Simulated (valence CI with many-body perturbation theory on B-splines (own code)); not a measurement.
Values are calculated unless marked as measured or tabulated.
## Md⁶¹⁺: magnetic and hyperfine properties of the levels

Level of theory: configuration interaction combined with many-body perturbation theory (CI+MBPT): four valence electrons over a frozen Dirac-Fock core [Kr], radial functions for each j: 9 s, 9 p, 10 d, 8 f, 5 g, 3 h, 1 i, with the one-electron correlation potential Σ1, the two-electron term Σ2, the three-electron term Σ3, Breit, model QED; selected CI, second order for the rest (own B-spline code, finite nucleus).

No measured spectrum was set against this ion. As an estimate, large intervals hold to a few tenths of a per cent, small ones and those within an open d or f shell to about a per cent. The list stops below the first excitations out of the core. Only levels of the ground parity were solved; by the run's estimate the other parity begins above the list, which can be wrong where configurations are misplaced.

A/g_I is the dipole constant over the nuclear g factor μ/I (μ in nuclear magnetons, uniformly magnetised nucleus), B/Q the quadrupole constant per barn. Both hold the static response of the core; the bare values leave it out. Large factors of s and p1/2 electrons are usually good to 5 to 10 %; those of open d and f shells near neutrality can be off by tens of per cent, and small factors of p3/2, d and f electrons come from cancelling terms and can be off by a factor of two or in sign, in half-filled shells by more. B is blank for J = 1/2, where it vanishes, and for nearly pure S terms. Energies count from the lowest level. Levels with J = 0 are left out.

Levels are named by their leading jj configuration (3d3/2^4 stands for four electrons in 3d with j = 3/2), which in mixed levels can hold well under half, so a name can repeat and another be missing. Letters in brackets count levels of one name in rising energy.

```
                    Level  E (cm⁻¹)      g  A/g_I (MHz)  A/g_I bare  B/Q (MHz/b)  B/Q bare
      (4d3/2^3 4d5/2) J=1    713130  1.492       -13700      -10100        15900     15200
      (4d3/2^3 4d5/2) J=4    774790  1.048        58800       59100         -680     -1600
      (4d3/2^3 4d5/2) J=2    793150  1.167        39600       40800        72500     70200
      (4d3/2^3 4d5/2) J=3    806910  1.087        53200       53800        57200     55000
(4d3/2^2 4d5/2^2) J=2 [a]   1466000  1.349         5710        8150        31100     30100
(4d3/2^2 4d5/2^2) J=4 [a]   1487200  1.129        46000       46900       -29500    -29100
(4d3/2^2 4d5/2^2) J=3 [a]   1494400  1.195        33900       35300        10900     10400
    (4d3/2^2 4d5/2^2) J=5   1513700  1.082        52200       52700        49000     47100
    (4d3/2^2 4d5/2^2) J=6   1531100  1.062        56300       56700        63700     61200
    (4d3/2^2 4d5/2^2) J=1   1539700  1.019        65800       65900        12600     12000
(4d3/2^2 4d5/2^2) J=3 [b]   1549900  1.036        62100       62400         8830      8510
(4d3/2^2 4d5/2^2) J=4 [b]   1558600  1.031        60400       60500        -8630     -7970
(4d3/2^2 4d5/2^2) J=2 [b]   1565800  1.062        56000       56400        34400     33200
(4d3/2^2 4d5/2^2) J=2 [c]   1626800  0.953        75700       75300       -11000    -10800
(4d3/2^2 4d5/2^2) J=4 [c]   1651000  1.166        39700       40900        93300     90100
(4d3/2^2 4d5/2^2) J=2 [d]   1716900  1.075        55700       56200       -46700    -44900
```

The run behind this took 1.9 min (wall time) on one thread of Intel Xeon Platinum 8488C (Sapphire Rapids). The host was shared, so the time is rough.
